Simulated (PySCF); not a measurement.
Predicted microwave data (PySCF, PBE0-D3(BJ)/def2-SVP geometry optimisation, gas phase) for one isomer of C3H6OSi:

| Property | Result |
| --- | --- |
| Rotational constants | A = 5123, B = 3349, C = 2074 MHz |
| Dipole components | \|μa\| = 1.39 D, \|μb\| = 2.42 D, \|μc\| = 0.02 D |
| Inertial defect | -5.92 u·Å² |
| κ | -0.16 |

Question: Which candidate fits, each taken in the one conformer that was computed?
A. `CC1=CO[SiH2]1`
B. `[CH2:1]=[CH:2][C:3](=[O:4])[SiH3:5]` with C1–C2–C3–O4 179°
C. `[SiH3:1][O:2][CH:3]1[CH:4]=[CH:5]1` with Si1–O2–C3–C4 153°
D. `[CH2:1]=[CH:2][SiH2:3][CH:4]=[O:5]` with C1–C2–Si3–C4 113°, C2–Si3–C4–O5 109°
E. `[CH:1]#[C:2][SiH2:3][O:4][CH3:5]` with C2–Si3–O4–C5 -58°

Answer: B. It is C=CC(=O)[SiH3], an asymmetric top. The candidates at the same level (rigid rotor, commonest isotopes):

```csv
SMILES,A (MHz),B (MHz),C (MHz),μa (D),μb (D),μc (D),Δ (u·Å²),point group,rotor
[SiH3]OC1C=C1,14734,2194,2061,1.01,0.77,0.35,-19.46,C1,near-prolate asymmetric top
C=C[SiH2]C=O,10434,1900,1775,2.51,0.09,0.91,-29.62,C1,near-prolate asymmetric top
C#C[SiH2]OC,7108,2539,1988,0.51,1.18,0.70,-15.91,C1,asymmetric top
C=CC(=O)[SiH3],5123,3349,2074,1.39,2.42,0.02,-5.92,near Cs,asymmetric top
CC1=CO[SiH2]1,8085,3443,2525,1.33,0.88,0.00,-9.13,–,asymmetric top
```

`C=C[SiH2]C=O` has A 104 % too high; `CC1=CO[SiH2]1` has A 58 % too high; `[SiH3]OC1C=C1` has A 188 % too high; `C#C[SiH2]OC` has A 39 % too high. No structure here is proved a minimum.

Time and hardware: 5 timed runs behind this (PBE0-D3(BJ)/def2-SVP geometry optimisation; inputs of 11 atoms) needed 20 to 31 s of wall time each (median 23 s), on one thread of Arm Neoverse V1 or Arm Neoverse V2. The hosts were shared with other jobs.
